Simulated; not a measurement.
```yaml
crystal:
  periodic: [false, false, false]
  atoms:
    - {symbol: Ba, position_ang: [-5.966538, 0.610207, -0.557067]}
    - {symbol: Ba, position_ang: [3.313894, 0.580984, 0.183293]}
    - {symbol: Ba, position_ang: [5.092706, -3.476659, -0.046988]}
    - {symbol: Ba, position_ang: [-0.606980, -1.528568, -0.387439]}
    - {symbol: Ba, position_ang: [-2.294491, 2.545477, 0.786909]}
    - {symbol: Se, position_ang: [2.333031, -2.376772, 0.168195]}
    - {symbol: Se, position_ang: [6.062449, -0.700029, 0.066901]}
    - {symbol: Se, position_ang: [0.379090, 1.374139, -0.244675]}
    - {symbol: Se, position_ang: [-4.962491, 3.366138, -0.493081]}
    - {symbol: Se, position_ang: [-3.350680, -0.394928, 0.523951]}
basis:
  gaussian: {orbitals: def2-TZVP, initial_orbitals: start.molden}
total_charge: 1
magnetization: {spin_polarized: true, initial_magnetization: 1}
hamiltonian: {xc: pbe0, dispersion: d4}
scf: {omitted_lower_state_checks: [starts]}
output: {orbitals: {seedname: orbitals}}
```

The file start.molden holds the orbitals of an earlier run on this structure, at another level or in another basis.

```sh
$ dft run in.yaml --threads 6 --pin off --events-out ev --progress --plain --max-ram 7833MiB
```

(1) Does this run fit into the memory that it is given?

Results:

(1) No. It has 440 basis functions, and the program plans for 9 GiB where 8 GiB are given.

Time and hardware: the PBE0-D4/def2-TZVP single point behind this (10 atoms in its input) lasted 4.4 s of wall time on 6 threads of Intel Xeon at 2.7 GHz. The host was shared, and the program was a development build.
